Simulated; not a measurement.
Fractional charge and spin in the 7s shell of lawrencium: the spin-up occupation runs from 0 to 1 and the spin-down occupation from 0 to 1; the fullest corner is Lr, [Rn] 5f14 7p(up 0.5, down 0.5) 7s(up 1, down 1). All-electron calculation, scalar-relativistic Kohn-Sham, PBEsol, spin-polarised, spherical densities, finite nucleus; Fermi nuclear charge, rms radius of each element as measured or else 0.836 A^(1/3) + 0.57 fm. Program: a radial shooting solver on a logarithmic mesh with Libxc functionals. Energy (eV) minus the two flat planes that join the four corners (they meet along the diagonal where the two added fractions sum to one electron); zero is where a piecewise linear energy would lie.

down \ up       0    0.25     0.5    0.75       1
0           0.000  -0.594  -0.789  -0.589   0.000
0.25       -0.594  -0.736  -0.487   0.148  -0.531
0.5        -0.789  -0.487   0.198  -0.436  -0.701
0.75       -0.589   0.148  -0.436  -0.656  -0.520
1           0.000  -0.531  -0.701  -0.520   0.000

Corners above the fullest one (they belong to Lr+ and the next ion): (up 1, down 0) 9.314 eV, (up 0, down 1) 9.314 eV, (up 0, down 0) 25.405 eV. With half an added electron in each spin the energy lies 0.198 eV from the planes, and with half an added electron in spin up alone -0.789 eV. The planes are only a guide here: the flat-plane condition holds for ground states with one frontier orbital, while this shell lies below other occupied shells, so the corners above the fullest one are inner-hole states and not the ground states of those ions.

Run times: 15 timed runs behind this took 0.45 to 0.53 s of wall time each (median 0.49 s), on one thread (processor not recorded).
